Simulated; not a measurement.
Reactions of ClFH5NSi2, SMILES `F[SiH2]N[SiH2]Cl`.

Computed with an electronic-structure code on PBE0-D4/def2-TZVP structures; ΔE is electronic, products minus reactants. CCSD(T)/CBS adds triple-zeta CCSD(T) − MP2 to the extrapolated MP2 energy (def2 sets, frozen cores). This one scheme is used for every species. Each species was taken in one conformer, which may not be the lowest.

Q: Order these by ΔE at CCSD(T)/CBS, lowest first. (Estimate.)
A. `F[SiH2]N[SiH2]Cl` + `CN[SiH3]` → `CN([SiH3])[SiH2]Cl` + `N[SiH2]F`
B. `F[SiH2]N[SiH2]Cl` + ethanol → `CCO[SiH2]Cl` + `N[SiH2]F`
C. `F[SiH2]N[SiH2]Cl` + `C[S][Al]([CH3])[F]` → `C[SiH2]N[SiH2]F` + `C[S][Al]([F])[Cl]`
D. `F[SiH2]N[SiH2]Cl` + `BN[SiH2]C` → `BN[SiH2]F` + `C[SiH2]N[SiH2]Cl`
E. `F[SiH2]N[SiH2]Cl` + `CC(N)=O` → `NC(=O)[SiH2]F` + `CN[SiH2]Cl`
F. `F[SiH2]N[SiH2]Cl` + BH₃ → `B[SiH2]N[SiH2]F` + HCl
G. `F[SiH2]N[SiH2]Cl` + SiH₄ → `F[SiH2]N[SiH2][SiH3]` + HCl
H. `F[SiH2]N[SiH2]Cl` + `NCF` → `FCN[SiH2]Cl` + `N[SiH2]F`

A: C (-51.9 kJ/mol), B (-41.0 kJ/mol), A (-8.6 kJ/mol), D (+1.0 kJ/mol), H (+13.5 kJ/mol), G (+112.6 kJ/mol), F (+133.0 kJ/mol), E (+148.9 kJ/mol).

Largest T1 diagnostic: 0.015, for `NC(=O)[SiH2]F`.

Wall times of runs on species here (2 to 13 atoms): PBE0-D4/def2-TZVP relaxation (22 runs), 0.65 s to 4.9 min each; PBE0-D4/def2-TZVP vibrational analysis (20 runs), 1.5 s to 5.1 min each. They ran on 2 to 4 threads of various AMD EPYC and Arm Neoverse processors (where recorded). Some hosts were shared with other jobs. The program was a development build.
